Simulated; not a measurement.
The numbers below are computed, except where a source is named.
Species: Ca+. Configuration: [Ar] 4s1. Level of theory: Dirac Kohn-Sham, SOGGA, spin-unpolarised, spherical densities, finite nucleus; Fermi nuclear charge, rms radius 3.4776 fm (a radial shooting solver on a logarithmic mesh with Libxc functionals).

X-ray form factor f0, the Fourier transform of the density (f0(0) = 19):

| sin(theta)/lambda (1/angstrom) | f0 (electrons) |
|---|---|
| 0.05 | 18.476 |
| 0.1 | 17.234 |
| 0.15 | 15.785 |
| 0.2 | 14.350 |
| 0.25 | 12.978 |
| 0.3 | 11.711 |
| 0.4 | 9.653 |
| 0.5 | 8.276 |
| 0.6 | 7.387 |
| 0.8 | 6.215 |
| 1 | 5.196 |
| 1.25 | 3.999 |
| 1.5 | 3.036 |
| 2 | 1.913 |

Run time: the run behind this needed 0.12 s of wall time on one thread of Arm Neoverse N1. The host was shared, so the time is rough.
